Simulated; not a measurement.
Trial structure: Zn(Et)2 (intended: SMILES C[CH2][Zn][CH2]C), positions of Zn1 and C2 exchanged.

```xyz
15

Zn     1.6026    -0.8488     1.0473
C     -0.1148     0.0293     0.2726
C      1.6662    -2.3437     0.7306
H      1.6480    -0.7213     2.1299
H      2.4975    -0.3704     0.6457
H      1.6856    -2.5203    -0.3441
H      0.8124    -2.8742     1.1483
H      2.5711    -2.7857     1.1546
C     -1.7891     0.8913    -0.6072
C     -1.5057     2.3080    -1.1085
H     -2.6199     0.9333     0.0988
H     -2.1339     0.2878    -1.4489
H     -0.7217     2.3118    -1.8649
H     -1.1966     2.9623    -0.2948
H     -2.4019     2.7406    -1.5594
```
Charge 0, spin multiplicity 1.

Task: Does this structure survive relaxation with PBE/def2-TZVP, restricted, and what comes out?

Result: After 36 energy evaluations the energy has fallen by 1795.3 kJ/mol and it rearranges. Against the start: No longer counted as bonds: Zn1–H4 (1.09 → 2.53 Å), Zn1–H5 (1.09 → 2.53 Å). Newly counted as bonds: C2–H4 (2.67 → 1.11 Å), C2–H5 (2.67 → 1.10 Å), C2–C9 (2.08 → 1.54 Å). The end point (C1): not proven a minimum (small imaginary modes left: 11i cm⁻¹).

Final geometry:
Bond lengths (Å): Zn1–C2 1.962, Zn1–C3 1.950, C2–H4 1.105, C2–H5 1.105, C2–C9 1.538, C3–H6 1.100, C3–H7 1.100, C3–H8 1.100, C9–C10 1.532, C9–H11 1.103, C9–H12 1.103, C10–H13 1.101, C10–H14 1.101, C10–H15 1.101; angles (°): C2–Zn1–C3 179.9, Zn1–C2–H4 107.8, Zn1–C2–H5 107.8, Zn1–C2–C9 115.9, H4–C2–H5 105.4, H4–C2–C9 109.7, H5–C2–C9 109.7, Zn1–C3–H6 111.0, Zn1–C3–H7 111.0, Zn1–C3–H8 110.9, H6–C3–H7 107.9, H6–C3–H8 107.9, H7–C3–H8 107.9, C2–C9–C10 113.1, C2–C9–H11 110.1, C2–C9–H12 110.1, C10–C9–H11 108.9, C10–C9–H12 108.9, H11–C9–H12 105.5, C9–C10–H13 110.9, C9–C10–H14 110.9, C9–C10–H15 111.8, H13–C10–H14 107.4, H13–C10–H15 107.8, H14–C10–H15 107.8.

The intended structure (SMILES C[CH2][Zn][CH2]C) lies 19.90 kJ/mol higher at this level. Bonds are judged by distance (1.2 times the sum of covalent radii, 1.32 for bridging hydrogen, 1.5 where pieces are held stiffly; atoms across a flat four-ring of two O, N, S or halogen bridges, and doubly bridged s-block atoms, are not joined).
